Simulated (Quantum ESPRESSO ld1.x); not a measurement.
ld1.x (Quantum ESPRESSO 7.5) input

```
 &input
    atom='Al',
    iswitch=1,
    rel=1,
    lsd=1,
    dft='PZ',
    config='[Ne] 3s0.5 3p2.5',
    verbosity='high',
    prefix='ld1',
    max_out_wfc=37,
    file_charge='ld1.rho',
 /
```

Standard output:

```
     Program LD1 v.7.5 starts

     --------------------------- All-electron run ----------------------------

     scalar relativistic calculation

     atomic number is 13.00
     dft =PZ   lsd =1 sic =0 latt =0  beta=0.20 tr2=1.0E-14
     Exchange-correlation= PZ
                           (   1   1   0   0   0   0   0)
     mesh =1897 r(mesh) =  99.78827 a.u. xmin = -8.00 dx = 0.00800
     1 Ry =  13.60569312 eV, c = 137.03599908

     n l     nl                  e(Ry)          e(Ha)          e(eV)
     1 0     1S 1( 1.00)    -110.719499251     -55.359749626  -1506.4155295
     2 0     2S 1( 1.00)      -8.059035927      -4.029517963   -109.6487697
     2 1     2P 1( 3.00)      -5.282141894      -2.641070947    -71.8672016
     3 0     3S 1( 0.50)      -0.707888125      -0.353944063     -9.6313086
     3 1     3P 1( 2.50)      -0.308779429      -0.154389715     -4.2011582
     1 0     1S 2( 1.00)    -110.703227528     -55.351613764  -1506.1941415
     2 0     2S 2( 1.00)      -8.038231180      -4.019115590   -109.3657067
     2 1     2P 2( 3.00)      -5.256460048      -2.628230024    -71.5177823
     3 0     3S 2( 0.00)      -0.475875443      -0.237937721     -6.4746152
     3 1     3P 2( 0.00)      -0.109948060      -0.054974030     -1.4959196

     final scf error:  8.3E-15 reached in  25 iterations

     Etot =    -483.070426 Ry,    -241.535213 Ha,   -6572.507970 eV
     Total magnetization:    3.00 Bohr mag.

     Ekin =     483.474776 Ry,     241.737388 Ha,    6578.009429 eV
     Encl =   -1155.629785 Ry,    -577.814892 Ha,  -15723.144215 eV
     Eh   =     224.049229 Ry,     112.024615 Ha,    3048.345057 eV
     Exc  =     -34.964646 Ry,     -17.482323 Ha,    -475.718241 eV

     normalization and overlap integrals

     s(1S/1S) =  1.000000  <r> =   0.1206  <r2> =    0.0196  r(max) =   0.0788
     s(1S/2S) = -0.000654
     s(1S/3S) = -0.000176
     s(2S/2S) =  1.000000  <r> =   0.6291  <r2> =    0.4751  r(max) =   0.4961
     s(2S/3S) = -0.000086
     s(2P/2P) =  1.000000  <r> =   0.6047  <r2> =    0.4657  r(max) =   0.4262
     s(2P/3P) = -0.000057
     s(3S/3S) =  1.000000  <r> =   2.4438  <r2> =    6.9404  r(max) =   2.0280
     s(3P/3P) =  1.000000  <r> =   3.1178  <r2> =   11.5230  r(max) =   2.4969
     s(1S/1S) =  1.000000  <r> =   0.1206  <r2> =    0.0196  r(max) =   0.0788
     s(1S/2S) = -0.000655
     s(1S/3S) = -0.000177
     s(2S/2S) =  1.000000  <r> =   0.6281  <r2> =    0.4730  r(max) =   0.5001
     s(2S/3S) = -0.000086
     s(2P/2P) =  1.000000  <r> =   0.6026  <r2> =    0.4611  r(max) =   0.4262
     s(2P/3P) = -0.000048
     s(3S/3S) =  1.000000  <r> =   2.5143  <r2> =    7.5013  r(max) =   1.9958
     s(3P/3P) =  1.000000  <r> =   3.8797  <r2> =   18.9008  r(max) =   2.6619

     ------------------------ End of All-electron run ------------------------
```

Run on one thread of a shared host, so times are rough (Intel(R) Xeon(R) Processor @ 2.60GHz): 0.37 s of CPU time, 1.1 s wall, 25 iterations on 1897 mesh points.
